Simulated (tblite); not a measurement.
Input of a run (GFN2-xTB geometry optimisation, gas phase (tblite 0.8.0)), started from a force field or distance geometry:
```
{"job": {"kind": "relax", "xc": "GFN2-xTB", "basis": "xTB"}, "charge": 0, "multiplicity": 1}
C      3.082300    -0.596400    -0.032400
S      2.164600     0.941100    -0.329600
Si     0.059100     0.705800    -0.242000
C     -0.739000     2.249200    -1.003400
Si    -0.775500     0.139700     1.747400
Si    -2.191700    -1.219300     0.687000
Si    -0.751900    -1.204500    -1.040600
H      2.620000    -1.176100     0.782300
H      3.178600    -1.185600    -0.955500
H      4.094100    -0.295700     0.311800
H     -0.433600     2.303800    -2.049700
H     -1.833700     2.249400    -0.836200
H     -0.258400     3.106800    -0.463900
H     -1.504900     1.199200     2.447200
H      0.186700    -0.576000     2.561500
H     -3.496600    -0.616400     0.388100
H     -2.272800    -2.578600     1.228100
H      0.235800    -2.295800    -0.855400
H     -1.373000    -1.141500    -2.352200
```

Output (eV, eV/Å):
```
step      E/eV     max force
  0    -557.02658    2.440
  1    -557.28823    1.318
  2    -557.44196    0.892
  3    -557.56351    0.748
  4    -557.67393    0.587
  5    -557.73695    0.435
  6    -557.78426    0.432
  7    -557.83515    0.512
  8    -557.88554    0.697
  9    -557.93239    0.619
 10    -557.95886    0.282
 11    -557.96544    0.130
 12    -557.96807    0.115
 13    -557.97098    0.155
 14    -557.97445    0.189
 15    -557.97831    0.162
 16    -557.98188    0.163
 17    -557.98538    0.158
 18    -557.98910    0.163
 19    -557.99279    0.181
 20    -557.99534    0.130
 21    -557.99680    0.111
 22    -557.99808    0.091
 23    -557.99966    0.117
 24    -558.00139    0.136
 25    -558.00292    0.103
 26    -558.00402    0.075
 27    -558.00490    0.069
 28    -558.00584    0.072
 29    -558.00676    0.069
 30    -558.00742    0.066
 31    -558.00792    0.063
 32    -558.00846    0.056
 33    -558.00918    0.064
 34    -558.01003    0.075
 35    -558.01092    0.068
 36    -558.01188    0.073
 37    -558.01326    0.118
 38    -558.01573    0.167
 39    -558.01981    0.201
 40    -558.02395    0.189
 41    -558.02662    0.143
 42    -558.02860    0.099
 43    -558.03011    0.093
 44    -558.03212    0.118
 45    -558.03496    0.181
 46    -558.03857    0.216
 47    -558.04273    0.223
 48    -558.04659    0.207
 49    -558.05187    0.195
 50    -558.05654    0.172
 51    -558.05901    0.105
 52    -558.06050    0.097
 53    -558.06221    0.127
 54    -558.06402    0.150
 55    -558.06627    0.124
 56    -558.06776    0.106
 57    -558.06952    0.088
 58    -558.07107    0.077
 59    -558.07244    0.081
 60    -558.07327    0.088
 61    -558.07456    0.112
 62    -558.07595    0.100
 63    -558.08003    0.107
 64    -558.08156    0.103
 65    -558.08347    0.114
 66    -558.08431    0.076
 67    -558.08510    0.070
 68    -558.08584    0.073
 69    -558.08663    0.047
 70    -558.08707    0.035
 71    -558.08737    0.033
 72    -558.08761    0.032
 73    -558.08786    0.032
 74    -558.08811    0.036
 75    -558.08836    0.031
 76    -558.08859    0.033
 77    -558.08881    0.032
 78    -558.08906    0.049
 79    -558.08935    0.058
 80    -558.08966    0.040
 81    -558.08986    0.027
 82    -558.08999    0.028
 83    -558.09014    0.035
 84    -558.09035    0.049
 85    -558.09063    0.060
 86    -558.09091    0.047
 87    -558.09111    0.026
 88    -558.09126    0.027
 89    -558.09141    0.036
 90    -558.09159    0.041
 91    -558.09178    0.031
 92    -558.09198    0.037
 93    -558.09220    0.041
 94    -558.09244    0.047
 95    -558.09268    0.045
 96    -558.09284    0.024
 97    -558.09294    0.022
 98    -558.09300    0.018
 99    -558.09305    0.017
100    -558.09310    0.016
101    -558.09316    0.018
102    -558.09323    0.020
103    -558.09330    0.021
104    -558.09338    0.019
105    -558.09345    0.021
106    -558.09354    0.023
107    -558.09365    0.026
108    -558.09377    0.025
109    -558.09385    0.019
110    -558.09391    0.020
111    -558.09395    0.018
112    -558.09398    0.014
113    -558.09402    0.017
114    -558.09406    0.019
115    -558.09410    0.021
116    -558.09416    0.021
117    -558.09423    0.016
118    -558.09431    0.018
119    -558.09438    0.019
120    -558.09444    0.021
121    -558.09449    0.022
122    -558.09455    0.017
123    -558.09462    0.025
124    -558.09470    0.027
125    -558.09477    0.022
126    -558.09483    0.015
127    -558.09487    0.017
128    -558.09492    0.018
129    -558.09496    0.016
130    -558.09500    0.015
131    -558.09502    0.012
132    -558.09505    0.015
133    -558.09508    0.014
134    -558.09510    0.009
```

Question: Summarise the run.

Answer: The energy falls by 1.069 eV over 134 L-BFGS steps, the largest force on an atom goes from 2.44 to 0.009 eV/Å, and the atoms move by 0.732 Å rms after alignment. The bond that changes most is Si3–Si7 (four-coordinate silicon to SiH2 silicon), which lengthens by 0.161 Å. Bonds longer at the end by more than 0.005 Å: 8 of 19; shorter: 7. Among the angles that change most is C1–S2–Si3, from 113.7° to 98.4°. Among the dihedrals that turn most is C4–Si3–Si7–H18, from 157° to 117°. The energy never rose by more than 1e-5 eV on the way. The first step brought 24 % of the lowering.

Question: What are the final bond lengths?

Answer: C1–S2 1.813 Å, S2–Si3 2.184 Å, Si3–C4 1.903 Å, Si3–Si5 2.385 Å, Si5–Si6 2.357 Å, Si6–Si7 2.357 Å, Si3–Si7 2.385 Å, C1–H8 1.087 Å, C1–H9 1.087 Å, C1–H10 1.086 Å, C4–H11 1.086 Å, C4–H12 1.086 Å, C4–H13 1.086 Å, Si5–H14 1.468 Å, Si5–H15 1.470 Å, Si6–H16 1.467 Å, Si6–H17 1.469 Å, Si7–H18 1.470 Å, Si7–H19 1.468 Å. Numbering counts from 1 in the input's order; the species is `CS[Si]1(C)[SiH2][SiH2][SiH2]1`.

On an Arm Neoverse N1 with one thread, no GPU, shared host, this took 2.9 s.

Its GFN2-xTB frequencies are all real (lowest 37 cm⁻¹). One conformer, not necessarily the lowest.

The numbers are calculated, not measured.
